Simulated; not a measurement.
Start from `CCOC(O)F` and change one atom or group to get `OC(F)O[SiH2]F`.

PBE0-D4/def2-TZVP geometries, multiplicity 1. Each molecule was computed in one conformer, which needn't be the lowest.

| property | `CCOC(O)F` |
| --- | --- |
| LUMO energy (B3LYP/def2-TZVPP) / eV | 0.85 |
| size of the dipole moment (ωB97M-V/def2-TZVPP) / D | 2.39 |
| HOMO–LUMO gap (B3LYP/def2-TZVPP) / eV | 8.90 |
| HOMO energy (PBE0/def2-TZVPP) / eV | -8.30 |
| size of the dipole moment (B3LYP/def2-TZVPP) / D | 2.39 |
| LUMO energy (ωB97M-V/def2-TZVPP) / eV | 2.62 |

What does the change do to each property? (An estimate is asked.)

The program gave:
| property | `OC(F)O[SiH2]F` | shift |
| --- | --- | --- |
| LUMO energy (B3LYP/def2-TZVPP) / eV | 0.07 | -0.78 |
| size of the dipole moment (ωB97M-V/def2-TZVPP) / D | 1.60 | -0.79 |
| HOMO–LUMO gap (B3LYP/def2-TZVPP) / eV | 9.36 | 0.46 |
| HOMO energy (PBE0/def2-TZVPP) / eV | -9.50 | -1.20 |
| size of the dipole moment (B3LYP/def2-TZVPP) / D | 1.63 | -0.76 |
| LUMO energy (ωB97M-V/def2-TZVPP) / eV | 1.98 | -0.64 |

With PBE0 the HOMO falls by 1.20 eV and the LUMO falls by 0.89 eV, so the gap widens by about 0.31 eV. PBE moves the HOMO by -1.19 eV and ωB97M-V by -1.10 eV. Dipoles are sizes alone; their direction can turn.

B3LYP here is the variant with VWN-RPA as its local correlation; programs differ in this.

Positive LUMOs are unbound, so they and the gaps depend on the basis.

Wall times of runs on species here (10 to 13 atoms): PBE0-D4/def2-TZVPP single point (2 runs), 1.4 to 2.2 s each on 2 to 4 threads, plus one NVIDIA H100 GPU for one of the runs; PBE0-D4/def2-TZVP relaxation (2 runs), 6 to 35 s each on 2 to 4 threads, plus one NVIDIA H100 GPU for one of the runs. They ran on AMD EPYC 7R13 or Intel Xeon Platinum 8488C. The hosts and some GPUs were shared, so the times are rough. The program was a development build.
